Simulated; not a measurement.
## One step, several reactants

Four-centre ligand exchange: in every member these bonds form or tighten: H–H, S–Si; these break or loosen: H–S, H–Si. Only the spectator groups change.

Gas-phase electronic energies, without zero-point energy, by CCSD(T) at an estimated basis limit (MP2 extrapolated from triple and quadruple zeta, plus CCSD(T) − MP2 in triple zeta); the program, def2-TZVPP and QZVPP, frozen cores, on PBE0-D4/def2-TZVP structures. Extrapolation: Hartree–Fock as exp(−7.88 √X), correlation as X^−2.97. All energies, in kJ/mol, count from the separated reactants, without counterpoise correction; the start and end structures are the complexes reached by relaxing down from the saddle, and deeper ones may exist. Brackets give SMILES, or, where every atom is bracketed, only which atoms are joined. Steps whose reference was doubtful or whose search ended elsewhere are left out.

| reactants | products | start structure | saddle | end structure | saddle by PBE0-D4/TZ |
| --- | --- | --- | --- | --- | --- |
| SiHF₃ ([F][SiH]([F])[F]) + H₂S | SiHSF₃ ([F][Si]([F])([F])[SH]) + H₂ | -9.8 | ? | -35.3 | 181.6 |
| SiNH₅ ([NH2][SiH3]) + H₂S | SiNH₅S ([NH2][SiH2][SH]) + H₂ | -6.2 | 175.8 | -53.3 | 146.3 |
| CH₆Si ([CH3][SiH3]) + H₂S | CH₆SSi ([CH3][SiH2][SH]) + H₂ | -7.5 | 201.2 | -43.3 | 175.2 |
| Si₂H₆ ([SiH3][SiH3]) + H₂S | Si₂H₆S ([SiH3][SiH2][SH]) + H₂ | -4.6 | 213.3 | -37.4 | 183.6 |
| CH₆OSi ([CH3][O][SiH3]) + H₂S | CH₆OSSi ([CH3][O][SiH2][SH]) + H₂ | -8.1 | 180.4 | -48.8 | 152.1 |

Problem. Fit a straight line of the saddle against the PBE0-D4 saddle to the 4 complete rows, and use it to predict the missing value.

Solution. Means: x̄ = 164.3, ȳ = 192.7. Σ(x − x̄)(y − ȳ) = 944.5 and Σ(x − x̄)² = 964.1, so the slope is 0.980 (correlation 1.00). For x = 181.6: y = 192.7 + 0.980 × (181.6 − (164.3)) = 209.7 kJ/mol. The calculation gives 214.4 kJ/mol, so the line misses by 4.7 kJ/mol.

Above its own start structure that saddle lies 224.2 kJ/mol.

Problem. With the table complete, does the saddle's height follow the energy of the end structure?

Solution. Yes: it rises by about 2.3 kJ/mol for each kJ/mol by which the end lies higher (correlation 0.98 over 5 members).

Problem. How do the PBE0-D4 saddles lie against the coupled-cluster estimate?

Solution. All lower, by 26.0 to 32.8 kJ/mol.

T1 diagnostic: at most 0.015.

For scale, one of the runs: CCSD(T)/def2-TZVPP, 258 basis functions (an equivalent command: `dft run in.yaml --threads 4`). Hardware: 4 CPU threads, shared host. Wall time 57 s; peak host memory 5.7 GiB.

Hardware for the timed runs behind this: 4 threads of Arm Neoverse V1 (where recorded). Some machines were shared, and the program was a development build.
